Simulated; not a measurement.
All-electron atom: neutral protactinium in [Rn] 5f1.5 6d1.5 7s2 (fractional occupations, a model configuration). All-electron calculation, non-relativistic Kohn-Sham, LDA (Slater exchange, Perdew-Wang correlation), spin-polarised, spherical densities, point nucleus; open shells are filled with parallel spins first (spin-orbit coupling, left out, can overturn this in heavy ions); relativity is left out, which matters for an element this heavy. Program: a radial shooting solver on a logarithmic mesh with Libxc functionals.

Normalised radial functions P(r) = r R(r), r in bohr:

| r | 6s down | 7s up |
|---|---|---|
| 0.003279 | 0.0764 | 0.0260 |
| 0.003848 | 0.0846 | 0.0288 |
| 0.004552 | 0.0931 | 0.0317 |
| 0.005342 | 0.1005 | 0.0342 |
| 0.006268 | 0.1065 | 0.0362 |
| 0.007415 | 0.1104 | 0.0376 |
| 0.008702 | 0.1108 | 0.0377 |
| 0.01021 | 0.1067 | 0.0363 |
| 0.01198 | 0.0967 | 0.0329 |
| 0.01418 | 0.0786 | 0.0267 |
| 0.01664 | 0.0530 | 0.0180 |
| 0.01952 | 0.0190 | 0.0065 |
| 0.02309 | -0.0247 | -0.0084 |
| 0.0271 | -0.0711 | -0.0242 |
| 0.0318 | -0.1173 | -0.0399 |
| 0.03732 | -0.1558 | -0.0530 |
| 0.04415 | -0.1780 | -0.0605 |
| 0.05181 | -0.1716 | -0.0583 |
| 0.0608 | -0.1309 | -0.0445 |
| 0.07192 | -0.0503 | -0.0170 |
| 0.0844 | 0.0526 | 0.0180 |
| 0.09904 | 0.1586 | 0.0541 |
| 0.1162 | 0.2352 | 0.0800 |
| 0.1375 | 0.2467 | 0.0838 |
| 0.1613 | 0.1698 | 0.0574 |
| 0.1893 | 0.0154 | 0.0046 |
| 0.224 | -0.1804 | -0.0620 |
| 0.2628 | -0.3217 | -0.1096 |
| 0.3084 | -0.3445 | -0.1163 |
| 0.362 | -0.2145 | -0.0705 |
| 0.4282 | 0.0514 | 0.0211 |
| 0.5025 | 0.3274 | 0.1143 |
| 0.5897 | 0.4998 | 0.1690 |
| 0.6975 | 0.4676 | 0.1497 |
| 0.8186 | 0.2195 | 0.0556 |
| 0.9606 | -0.1641 | -0.0805 |
| 1.127 | -0.5550 | -0.2056 |
| 1.333 | -0.8420 | -0.2687 |
| 1.565 | -0.9314 | -0.2331 |
| 1.836 | -0.8502 | -0.1075 |
| 2.172 | -0.6498 | 0.0860 |
| 2.549 | -0.4314 | 0.2795 |
| 2.992 | -0.2467 | 0.4367 |
| 3.511 | -0.1208 | 0.5282 |
| 4.153 | -0.0477 | 0.5432 |
| 4.873 | -0.0163 | 0.4892 |
| 5.719 | -0.0045 | 0.3909 |
| 6.765 | -0.0009 | 0.2707 |
| 7.939 | -0.0001 | 0.1668 |
| 9.316 | 0.0000 | 0.0890 |
| 10.93 | 0.0000 | 0.0405 |
| 12.93 | 0.0000 | 0.0147 |
| 15.18 | 0.0000 | 0.0046 |

6s down: eigenvalue -35.631 eV, 5 radial nodes at r = 0.0211, 0.0780, 0.192, 0.416, 0.900 bohr, <r> = 1.71 bohr, 90 % of the charge inside 2.42 bohr. 7s up: eigenvalue -3.812 eV, 6 radial nodes at r = 0.0211, 0.0780, 0.192, 0.413, 0.876, 2.02 bohr, <r> = 4.53 bohr, 90 % of the charge inside 6.58 bohr.

Run time: the run behind this took 0.36 s on one thread (processor not recorded).
